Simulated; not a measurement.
Results of a calculation; reference values are marked as such.
Ionisation ladder of hassium, from Hs to Hs4+. Each ion is in the ground configuration listed by NIST, and IE = E(next ion) - E(this ion). Level of theory: Dirac Kohn-Sham, PBE, spin-unpolarised, spherical densities, point nucleus; open shells fill j = l - 1/2 first (a radial shooting solver on a logarithmic mesh with Libxc functionals).

species      configuration  E (hartree)  IE, Delta-SCF (eV)  -e(HOMO) (eV)   HOMO  <r> HOMO (bohr)  IE, NIST (eV)       kind  error (eV)
Hs       [Rn] 5f14 6d6 7s2  -42964.9941               8.358          4.122  6d5/2             2.21            7.6  semi-emp.      +0.758
Hs+      [Rn] 5f14 6d5 7s2  -42964.6870              19.530         12.839  6d5/2             2.04           18.2  semi-emp.      +1.330
Hs2+     [Rn] 5f14 6d5 7s1  -42963.9692              26.944         21.646  6d5/2             1.96           29.3  semi-emp.      -2.356
Hs3+     [Rn] 5f14 6d4 7s1  -42962.9791              37.668         33.137  7s1/2             2.39           37.7  semi-emp.      -0.032
Hs4+         [Rn] 5f14 6d4  -42961.5948              51.393         45.118  6d3/2             1.72           51.2  semi-emp.      +0.193

Reference values: NIST Atomic Spectra Database (exp. = measured, semi-emp. = semi-empirical, theory = theoretical value adopted there). The ionisation energy per charge of the ion left behind rises most, in proportion, at Hs+ ([Rn] 5f14 6d5 7s2), from 8.358 to 9.765 eV. Against the entries that are not theoretical the mean signed error is +1.9 % and the largest +10.0 %. Spin polarisation and multiplet splitting are left out, so open shells lie too high by an amount that depends on their filling.

Beside tabulated values, note that spin-unpolarised runs miss the spin-polarisation part of the exchange energy of open shells.

Time and hardware: 6 timed runs behind this took 0.18 to 3.4 s of wall time each (median 0.19 s), on one thread (processor not recorded).
